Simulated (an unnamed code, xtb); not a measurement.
# C3H9AlOS: which of two structures lies lower

Structure I is a singlet given by its coordinates and structure II is `CO[CH2][Al]([CH3])[SH]`, a singlet. Both are isolated molecules in the gas phase, relaxed with r2SCAN-D4/def2-SVP; the shapes shown needn't be the lowest conformers.

I (Å):

```json
{"atom": "C", "x (Å)": "-1.1607", "y (Å)": "-2.0635", "z (Å)": "2.0771"}
{"atom": "C", "x (Å)": "-2.0541", "y (Å)": "0.1709", "z (Å)": "1.3906"}
{"atom": "C", "x (Å)": "-0.7057", "y (Å)": "0.2231", "z (Å)": "-1.8240"}
{"atom": "Al", "x (Å)": "-0.5768", "y (Å)": "0.3117", "z (Å)": "0.1190"}
{"atom": "O", "x (Å)": "-1.4929", "y (Å)": "-1.1779", "z (Å)": "1.0170"}
{"atom": "S", "x (Å)": "1.3418", "y (Å)": "0.7247", "z (Å)": "1.1551"}
{"atom": "H", "x (Å)": "-2.0728", "y (Å)": "-2.3241", "z (Å)": "2.6382"}
{"atom": "H", "x (Å)": "-0.7314", "y (Å)": "-2.9702", "z (Å)": "1.6278"}
{"atom": "H", "x (Å)": "-0.4186", "y (Å)": "-1.6056", "z (Å)": "2.7543"}
{"atom": "H", "x (Å)": "-3.1362", "y (Å)": "0.1612", "z (Å)": "1.1961"}
{"atom": "H", "x (Å)": "-1.8529", "y (Å)": "0.3563", "z (Å)": "2.4583"}
{"atom": "H", "x (Å)": "0.1049", "y (Å)": "-0.3777", "z (Å)": "-2.2708"}
{"atom": "H", "x (Å)": "-0.6453", "y (Å)": "1.2261", "z (Å)": "-2.2801"}
{"atom": "H", "x (Å)": "-1.6622", "y (Å)": "-0.2240", "z (Å)": "-2.1428"}
{"atom": "H", "x (Å)": "2.1154", "y (Å)": "0.4259", "z (Å)": "0.0876"}
```

Close contacts (Å): C1–O5 1.42, C2–Al4 1.95, C2–O5 1.51, C3–Al4 1.95, Al4–O5 1.97, Al4–S6 2.22, C1–H7 1.10, C1–H8 1.10, C1–H9 1.10, C2–H10 1.10, C2–H11 1.10, C3–H12 1.10, C3–H13 1.10, C3–H14 1.10, S6–H15 1.35.

II (Å):

```yaml
atoms:
  - { symbol: C, position_ang: [-1.4664, -2.0263, -0.5341] }
  - { symbol: C, position_ang: [-0.4748, -0.3575, -1.8271] }
  - { symbol: C, position_ang: [1.1241, 0.1327, 1.1909] }
  - { symbol: Al, position_ang: [0.0665, 0.8043, -0.3054] }
  - { symbol: O, position_ang: [-0.4393, -1.7292, -1.4282] }
  - { symbol: S, position_ang: [-0.5069, 2.9293, -0.4210] }
  - { symbol: H, position_ang: [-1.3530, -3.0698, -0.2052] }
  - { symbol: H, position_ang: [-1.4318, -1.3701, 0.3716] }
  - { symbol: H, position_ang: [-2.4714, -1.8981, -0.9886] }
  - { symbol: H, position_ang: [-1.4576, -0.1045, -2.2827] }
  - { symbol: H, position_ang: [0.2612, -0.2539, -2.6464] }
  - { symbol: H, position_ang: [0.5822, 0.2313, 2.1480] }
  - { symbol: H, position_ang: [2.0756, 0.6792, 1.3112] }
  - { symbol: H, position_ang: [1.3653, -0.9346, 1.0548] }
  - { symbol: H, position_ang: [0.1411, 3.2788, 0.7137] }
```

Energies in hartree; the thermal terms are from GFN2-xTB frequencies at re-optimised GFN2-xTB minima (ideal gas, soft modes damped towards free rotors, one conformer each, 298.15 K, 1 atm) and include the zero-point energy:

|  | I | II |
| --- | --- | --- |
| E, CCSD(T)/def2-SVP | −833.749737 | −833.740056 |
| E, MP2/def2-SVP | −833.653325 | −833.642799 |
| E, MP2/def2-TZVPP | −834.311107 | −834.301146 |
| zero-point energy | 0.109566 | 0.108289 |
| H(298 K) − E | 0.121232 | 0.120029 |
| G(298 K) − E | 0.073382 | 0.071830 |

Correct the CCSD(T) difference for the basis set by the MP2 change, then work out ΔE, ΔE₀, ΔH and ΔG for I → II in kJ/mol (1 Eh = 2625.50 kJ/mol) and the equilibrium ratio [II]/[I].

1. Differences II − I: CCSD(T) +0.009681, MP2 in the small set +0.010526, MP2 in the large set +0.009961 Eh.
2. ΔE = +0.009681 + (+0.009961 − (+0.010526)) = +0.009116 Eh = +23.93 kJ/mol.
3. ΔE₀ = ΔE + ΔZPE = +0.009116 + (−0.001277) Eh = +20.58 kJ/mol.
4. ΔH = ΔE + (−0.001203) Eh = +20.78 kJ/mol.
5. ΔG = ΔE + (−0.001552) Eh = +19.86 kJ/mol, so ΔS = (ΔH − ΔG)/T = +3.1 J/(mol K).
6. kT = 0.9442 mEh, so K = [II]/[I] = exp(−ΔG/kT) = exp(−8.01) ≈ 3.3 × 10^−4.

Structure I is favoured at this temperature. An error of 4 kJ/mol in ΔG would change K by a factor of 5. Mirror images and further conformers aren't counted.

Other levels gave ΔE = +22.1 (r2SCAN-D4/def2-SVP); +23.3 (HF/def2-SVP); +27.6 (MP2/def2-SVP); +25.4 (CCSD(T)/def2-SVP) kJ/mol. The correlated steps freeze 14 core orbitals. Programs: unnamed code, xtb 6.7.1.

Wall-clock times with 15 atoms in the input: unnamed code (10 runs), 0.71 s to 2.8 min each. They ran on 2 threads of Intel Xeon at 2.5 GHz (Skylake/Cascade Lake). The times give a sense of scale. The hosts were shared, so the times are rough. The unnamed code was a development build.
